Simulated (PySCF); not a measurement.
Constitutional and geometric isomers with formula C2H2N2. Isolated molecules, 0 K electronic values unless said otherwise. Strings in code marks are SMILES.

The S1–T1 gap (TDA) from two functionals at the same geometries (B3LYP-D3(BJ)/def2-TZVP), both in PySCF: PBE-D3(BJ)/def2-TZVP and B3LYP-D3(BJ)/def2-TZVP. B3LYP has the VWN-RPA correlation part, as in Gaussian. Excitations are Tamm–Dancoff values on a coarser integration grid. The basis has no diffuse functions, so Rydberg states are missing or too high.

```json
[
 {"species": "`N(=C)C#N`", "B3LYP-D3(BJ)/def2-TZVP (eV)": "0.54"},
 {"species": "`N=C=C=N`", "B3LYP-D3(BJ)/def2-TZVP (eV)": "0.61"},
 {"species": "`N(=c1/cn1)/[H]`", "B3LYP-D3(BJ)/def2-TZVP (eV)": "0.58"}
]
```

Question: What does PBE-D3(BJ)/def2-TZVP give for each?

Answer: 
- `N(=C)C#N`: 0.52
- `N=C=C=N`: 0.64
- `N(=c1/cn1)/[H]`: 0.47
Over these rows, drawn at random from the members with no instability flagged (it was tested for open shells, ions and some series alone), PBE minus B3LYP-D3(BJ): mean -0.03 eV, from -0.10 eV to +0.03 eV.
